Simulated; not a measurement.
The gradient vanishes at this geometry of WF6 (point group D3h).

```xyz
7

W      0.0000     0.0000     0.0000
F     -0.2059     0.0000     1.8415
F      1.7629     0.0000     0.5707
F      0.5952     1.2433    -1.2384
F     -1.3737     1.2432     0.0322
F     -1.3737    -1.2432     0.0322
F      0.5952    -1.2433    -1.2384
```
Charge 0, spin multiplicity 1.

Task: Minimum or saddle, according to B3LYP (VWN5)/def2-TZVP with def2 ECPs, restricted?

Result: First-order saddle, 105i cm⁻¹. Harmonic wavenumbers (cm⁻¹): 105i, 209, 209, 288, 288, 289 (the lowest ones). The lowest imaginary mode moves all six F atoms equally, twisting the two triangular faces of the prism against each other. Stepping along it and relaxing lowers the energy by 15.8 kcal/mol: the bonds are kept, in a shape that is octahedral (that point against this one: sorted bond angles differing by up to 46°), and the point group is then Oh (minimum). Spin–orbit coupling is left out, which matters for heavy atoms.
